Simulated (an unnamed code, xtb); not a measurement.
**C4H10SSi: which of two isomers lies lower**

We compare a, `[SiH3][C@H]1C[C@@H](S)C1`, a singlet, with b, `[SiH3][C@@H]1CC[C@H]1S`, a singlet. Both are isolated molecules in the gas phase, relaxed with PBE0-D3(BJ)/def2-SVP, each in the lowest conformer that the search found.

Question: Estimate which is lower in electronic energy at CCSD(T)/def2-SVP + ΔMP2/def2-TZVPP, and by roughly how much.

Answer: Too close to call at this level: CCSD(T)/def2-SVP + ΔMP2/def2-TZVPP gives E(b) − E(a) = −0.08 kcal/mol.

How the difference moves with the method:

```csv
level,geometry,E(b) − E(a) (kcal/mol),departure from the last row (kcal/mol),"job, with rough time for the two"
GFN2-xTB,GFN2-xTB,−0.44,−0.37,optimisation
HF/STO-3G,GFN2-xTB,−0.08,−0.01,"single point, 1.2 s"
r2SCAN-D4/def2-SVP,GFN2-xTB,+0.11,+0.18,"single point, 7.8 s"
PBE0-D3(BJ)/def2-SVP,PBE0-D3(BJ)/def2-SVP,−0.24,−0.16,"optimisation, 96 s"
HF/def2-SVP,PBE0-D3(BJ)/def2-SVP,+0.04,+0.12,part of the CCSD(T) run
MP2/def2-SVP,PBE0-D3(BJ)/def2-SVP,−0.34,−0.26,part of the CCSD(T) run
CCSD(T)/def2-SVP,PBE0-D3(BJ)/def2-SVP,−0.28,−0.21,single point
CCSD(T)/def2-SVP + ΔMP2/def2-TZVPP,PBE0-D3(BJ)/def2-SVP,−0.08,,"single point, 80 s"
```

As drawn, both hold the same kinds of bond in the same numbers.

The largest departure from CCSD(T)/def2-SVP + ΔMP2/def2-TZVPP is that of GFN2-xTB, 0.37 kcal/mol. The last row adds to CCSD(T) the change of the MP2 difference between the two basis sets, here +0.21 kcal/mol.

With thermal terms from frequencies at re-optimised GFN2-xTB minima (ideal gas, soft modes damped towards free rotors, one conformer each, 298.15 K, 1 atm): on the last row, ΔE + ΔZPE = −0.07, ΔH = −0.02, ΔG = −0.24 kcal/mol.

The correlated steps freeze 14 core orbitals. Codes used: unnamed code, xtb 6.7.1; the last row on 2 threads of Intel(R) Xeon(R) Processor @ 2.70GHz on a shared host.
